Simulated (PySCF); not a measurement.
Isomers of C8H11PS.

All values: PBE0/pcSseg-1 (PySCF) at GFN2-xTB geometries, gas phase, one conformer each.

(1) Rank by HOMO–LUMO gap, lowest first.
A. `[CH3:1][P:2]([c:3]1[cH:4][cH:5][cH:6][s:7]1)[CH:8]1[CH2:9][CH2:10]1` with C1–P2–C3–C4 -145°, C1–P2–C8–C9 -91°
B. `[CH2:1]=[CH:2][C:3]1=[CH:4][P@@:5]([CH3:6])(=[S:7])[CH:8]=[C:9]1[CH3:10]` with C1–C2–C3–C4 -144°
C. `[CH3:1][S:2][c:3]1[cH:4][p:5][c:6]([CH3:7])[cH:8][c:9]1[CH3:10]` with C1–S2–C3–C4 6°
D. `[CH2:1]=[CH:2][C:3]1=[C:4]([CH3:5])[P@:6]([CH3:7])(=[S:8])[CH:9]=[CH:10]1` with C1–C2–C3–C4 -175°
E. `[CH3:1][c:2]1[cH:3][cH:4][cH:5][c:6]([P@@H:7]([CH3:8])=[S:9])[cH:10]1` with C5–C6–P7–C8 67°
F. `[CH3:1][P:2]([c:3]1[cH:4][cH:5][s:6][cH:7]1)[CH:8]1[CH2:9][CH2:10]1` with C1–P2–C3–C4 52°, C1–P2–C8–C9 -92°

(2) Rank by the lowest Hirshfeld charge on any atom, lowest value first.
A. `[CH3:1][S:2][c:3]1[cH:4][p:5][c:6]([CH3:7])[cH:8][c:9]1[CH3:10]` with C1–S2–C3–C4 6°
B. `[CH2:1]=[CH:2][C:3]1=[C:4]([CH3:5])[P@:6]([CH3:7])(=[S:8])[CH:9]=[CH:10]1` with C1–C2–C3–C4 -175°
C. `[CH3:1][CH2:2][c:3]1[cH:4][c:5]([S:6][CH3:7])[cH:8][cH:9][p:10]1` with C1–C2–C3–C4 -80°, C4–C5–S6–C7 10°
D. `[CH3:1][P@H:2](=[S:3])[CH2:4][c:5]1[cH:6][cH:7][cH:8][cH:9][cH:10]1` with C1–P2–C4–C5 -58°, P2–C4–C5–C6 -76°
E. `[CH3:1][P:2]([c:3]1[cH:4][cH:5][s:6][cH:7]1)[CH:8]1[CH2:9][CH2:10]1` with C1–P2–C3–C4 52°, C1–P2–C8–C9 -92°

(3) Rank by dipole moment, lowest first.
A. `[CH2:1]=[CH:2][C:3]1=[C:4]([CH3:5])[P@:6]([CH3:7])(=[S:8])[CH:9]=[CH:10]1` with C1–C2–C3–C4 -175°
B. `[CH3:1][S:2][c:3]1[cH:4][p:5][c:6]([CH3:7])[cH:8][c:9]1[CH3:10]` with C1–S2–C3–C4 6°
C. `[CH3:1][P:2]([c:3]1[cH:4][cH:5][cH:6][s:7]1)[CH:8]1[CH2:9][CH2:10]1` with C1–P2–C3–C4 -145°, C1–P2–C8–C9 -91°
D. `[CH3:1][c:2]1[cH:3][cH:4][cH:5][c:6]([P@@H:7]([CH3:8])=[S:9])[cH:10]1` with C5–C6–P7–C8 67°
E. `[CH3:1][P@H:2](=[S:3])[CH2:4][c:5]1[cH:6][cH:7][cH:8][cH:9][cH:10]1` with C1–P2–C4–C5 -58°, P2–C4–C5–C6 -76°
F. `[CH3:1][CH2:2][c:3]1[cH:4][c:5]([S:6][CH3:7])[cH:8][cH:9][p:10]1` with C1–C2–C3–C4 -80°, C4–C5–S6–C7 10°

## Answers

(1) B (4.03 eV), D (4.20 eV), C (4.89 eV), E (5.50 eV), A (5.66 eV), F (5.83 eV).

(2) D (-0.347 e), B (-0.327 e), E (-0.167 e), A (-0.128 e), C (-0.117 e).

(3) B (0.98 D), C (1.45 D), F (2.59 D), D (4.60 D), A (4.76 D), E (4.99 D).

All values together:

| SMILES | μ (D) | HOMO (eV) | LUMO (eV) | lowest IAO charge (e) | highest IAO charge (e) | lowest Hirshfeld charge (e) | highest Hirshfeld charge (e) |
| --- | --- | --- | --- | --- | --- | --- | --- |
| CCc1cc(SC)ccp1 | 2.59 | -6.11 | -1.33 | -0.508 (C) | +0.309 (P) | -0.117 (C) | +0.062 (P) |
| C=CC[P@]1(=S)C(C)=C1C=C | 4.98 | -6.20 | -1.49 | -0.589 (S) | +0.988 (P) | -0.339 (S) | +0.282 (P) |
| C=CC1=C(C)[P@](C)(=S)C=C1 | 4.76 | -6.33 | -2.13 | -0.648 (C) | +1.091 (P) | -0.327 (S) | +0.333 (P) |
| C[P@H](=S)Cc1ccccc1 | 4.99 | -6.43 | -0.78 | -0.657 (C) | +0.975 (P) | -0.347 (S) | +0.325 (P) |
| S=P1(C2CC2)C=CCC=C1 | 4.94 | -6.28 | -0.56 | -0.621 (S) | +1.117 (P) | -0.317 (S) | +0.337 (P) |
| CP(c1cccs1)C1CC1 | 1.45 | -6.17 | -0.51 | -0.611 (C) | +0.543 (P) | -0.172 (C) | +0.157 (P) |
| C=CC1=C[P@@](C)(=S)C=C1C | 5.21 | -6.21 | -2.18 | -0.649 (C) | +1.109 (P) | -0.342 (S) | +0.333 (P) |
| Cc1cccc([P@@H](C)=S)c1 | 4.60 | -6.50 | -1.00 | -0.653 (C) | +0.975 (P) | -0.322 (S) | +0.323 (P) |
| CSc1cpc(C)cc1C | 0.98 | -6.14 | -1.25 | -0.508 (C) | +0.339 (P) | -0.128 (C) | +0.066 (P) |
| CP(c1ccsc1)C1CC1 | 1.24 | -6.30 | -0.47 | -0.607 (C) | +0.529 (P) | -0.167 (C) | +0.162 (P) |

Conformers: `[CH3:1][CH2:2][c:3]1[cH:4][c:5]([S:6][CH3:7])[cH:8][cH:9][p:10]1` with C1–C2–C3–C4 -80°, C4–C5–S6–C7 10°; `[CH2:1]=[CH:2][CH2:3][P@:4]1(=[S:5])[C:6]([CH3:7])=[C:8]1[CH:9]=[CH2:10]` with C1–C2–C3–P4 -101°, C2–C3–P4–S5 174°, C6–C8–C9–C10 171°; `[CH2:1]=[CH:2][C:3]1=[C:4]([CH3:5])[P@:6]([CH3:7])(=[S:8])[CH:9]=[CH:10]1` with C1–C2–C3–C4 -175°; `[CH3:1][P@H:2](=[S:3])[CH2:4][c:5]1[cH:6][cH:7][cH:8][cH:9][cH:10]1` with C1–P2–C4–C5 -58°, P2–C4–C5–C6 -76°; `[S:1]=[P:2]1([CH:3]2[CH2:4][CH2:5]2)[CH:6]=[CH:7][CH2:8][CH:9]=[CH:10]1` with S1–P2–C3–C4 -40°, P2–C3–C4–C5 108°, S1–P2–C6–C7 -107°, C6–C7–C8–C9 -7°, C7–C8–C9–C10 7°; `[CH3:1][P:2]([c:3]1[cH:4][cH:5][cH:6][s:7]1)[CH:8]1[CH2:9][CH2:10]1` with C1–P2–C3–C4 -145°, C1–P2–C8–C9 -91°; `[CH2:1]=[CH:2][C:3]1=[CH:4][P@@:5]([CH3:6])(=[S:7])[CH:8]=[C:9]1[CH3:10]` with C1–C2–C3–C4 -144°; `[CH3:1][c:2]1[cH:3][cH:4][cH:5][c:6]([P@@H:7]([CH3:8])=[S:9])[cH:10]1` with C5–C6–P7–C8 67°; `[CH3:1][S:2][c:3]1[cH:4][p:5][c:6]([CH3:7])[cH:8][c:9]1[CH3:10]` with C1–S2–C3–C4 6°; `[CH3:1][P:2]([c:3]1[cH:4][cH:5][s:6][cH:7]1)[CH:8]1[CH2:9][CH2:10]1` with C1–P2–C3–C4 52°, C1–P2–C8–C9 -92°.

Time and hardware: 10 timed runs behind this (PBE0/pcSseg-1 NMR shielding; inputs of 21 atoms) took 50 to 88 s of wall time each (median 65 s), on one thread of Arm Neoverse V1 or Arm Neoverse V2 (where recorded). Some hosts were shared with other jobs, which can slow a run.
